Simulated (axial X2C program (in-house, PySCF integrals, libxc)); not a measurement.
# RfH⁺: cheaper levels and CCSD(T), two-component

Computed with an axial X2C code built on PySCF integrals. Two-component (2c) means X2C with spin–orbit coupling and atomic mean-field two-electron Coulomb and Gaunt terms. Basis: Rf dyall-cv3z [15s16p12d9f4g], H dyall-v3z [6s2p1d] (cores contracted in-house); Gaussian nuclei, density fitting, unrestricted open shells. Masses: Rf 267 u (mass number), H 1.008 u.

State: Ω = 0 (closed shell); fragments Rf+ + H.

| level | Re (Å) | ωe (cm⁻¹) | De (eV) |
| --- | --- | --- | --- |
| PBE0 | 1.790 | 1900.4 | 2.39 |
| HF | 1.801 | 1944.0 | 1.45 |
| MP2 | 1.804 | 1921.9 | 2.35 |
| CCSD | 1.816 | 1868.9 | 2.52 |
| BHandHLYP | 1.786 | 1942.0 | 2.34 |

Correlated methods: 4 electrons correlated (number of frozen shells: Rf 6 s, 5 p, 3 d, 2 f; H none), 278 virtual spin orbitals or spinors in MP2, 88 natural virtuals in coupled cluster.

CCSD(T), same Hamiltonian and basis:

Re = 1.817 Å, ωe = 1863.1 cm⁻¹, De = 2.52 eV; T1 = 0.015 (Lee–Taylor normalisation).

(1) Give the differences from CCSD(T) in the columns below.

The state is a single determinant with fixed occupations, the lowest that a limited PBE0 search found. Closed shells are restricted here (equal orbitals for both partners); the stretched side of such a curve lies too high. De is counted from the lowest determinant-based energies of the atoms at the same level, without counterpoise correction. Coupled cluster ran in a truncated set of natural virtual spinors; the MP2 energy of the rest was added. (T) has no such correction and the atoms are truncated less, which lowers De at CCSD(T) by a hundredth of an eV or more. Without a current term, density functionals place determinants with orbital angular momentum somewhat too high. With the outer-core shells frozen, correlated bond lengths of heavy atoms tend to come out a few hundredths of an ångström too long.

## Answers

(1) 

```json
{"level": "PBE0", "ΔRe (Å)": "-0.027", "Δωe (cm⁻¹)": "37", "ΔDe (eV)": "-0.13"}
{"level": "HF", "ΔRe (Å)": "-0.016", "Δωe (cm⁻¹)": "81", "ΔDe (eV)": "-1.07"}
{"level": "MP2", "ΔRe (Å)": "-0.013", "Δωe (cm⁻¹)": "59", "ΔDe (eV)": "-0.17"}
{"level": "CCSD", "ΔRe (Å)": "-0.001", "Δωe (cm⁻¹)": "6", "ΔDe (eV)": "0.00"}
{"level": "BHandHLYP", "ΔRe (Å)": "-0.031", "Δωe (cm⁻¹)": "79", "ΔDe (eV)": "-0.18"}
```

Timing: 5 timed runs behind this (inputs of 2 atoms) took 6.6 to 12 s of wall time each (median 7.1 s), on one thread of Arm Neoverse V1. The hosts were shared with other jobs, which can slow a run.
